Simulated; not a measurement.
Input (RI-MP2/aug-cc-pVTZ):
A basis named .json is the Basis Set Exchange file of that set.

Input:
```yaml
crystal:
  periodic: [false, false, false]
  atoms:
    - {symbol: F, position_ang: [1.62366939, -0.70877126, 0.00655208]}
    - {symbol: C, position_ang: [0.62960353, 0.19732856, -0.01250073]}
    - {symbol: C, position_ang: [-0.62960353, -0.19732856, 0.01250073]}
    - {symbol: F, position_ang: [-1.62366939, 0.70877126, -0.00655208]}
    - {symbol: H, position_ang: [0.96175387, 1.22502656, -0.04851780]}
    - {symbol: H, position_ang: [-0.96175387, -1.22502656, 0.04851780]}
basis:
  gaussian:
    orbitals: aug-cc-pVTZ
    fitting: {mean_field: def2-universal-jkfit, correlation: aug-cc-pVTZ-RIFIT.json}
magnetization: {spin_polarized: true, initial_magnetization: 2}
correlation: {method: mp2, electrons: outside_noble_gas}
```

Output:

```
Functional definition: HF
integrals: 0.20 GiB planned
340 factors; integrals over basis functions are off by at most 9.3e-1 eV
516 factors; integrals over basis functions are off by at most 6.4e-1 eV
mean field: 0.62 GiB planned
mean field evaluation 1: about -7497.1079 eV, gradient 2.0e1 eV
mean field evaluation 2: about -7498.6315 eV, gradient 1.1e1 eV
mean field evaluation 4: about -7499.1539 eV, gradient 1.2e0 eV
mean field evaluation 8: about -7499.2636 eV, gradient 2.2e-1 eV
mean field evaluation 16: about -7499.2745 eV, gradient 1.3e-2 eV
mean field evaluation 32: about -7502.0306 eV, gradient 5.5e0 eV
mean field evaluation 64: about -7499.2719 eV, gradient 6.9e-2 eV
mean field -7502.33149608 eV, -275.7055972179 hartree, gradient 4.1e-6 eV, S^2 2.023505; 3 other end points of the search recorded, 0 dependent functions left out
4 core orbitals not correlated
reference -7502.33149608 eV, -275.7055972179 hartree; 13, 11 occupied and 213, 215 virtual orbitals, 516 factors
second order -21.48972582 eV of doubles, -0.00000000 eV of singles
Total energy: -7523.82122189 eV, -276.4953300754 hartree
```

This state (charge 0, triplet) is run at the relaxed geometry of the species with charge 0 and multiplicity 1, and is a spin state other than that species' own.
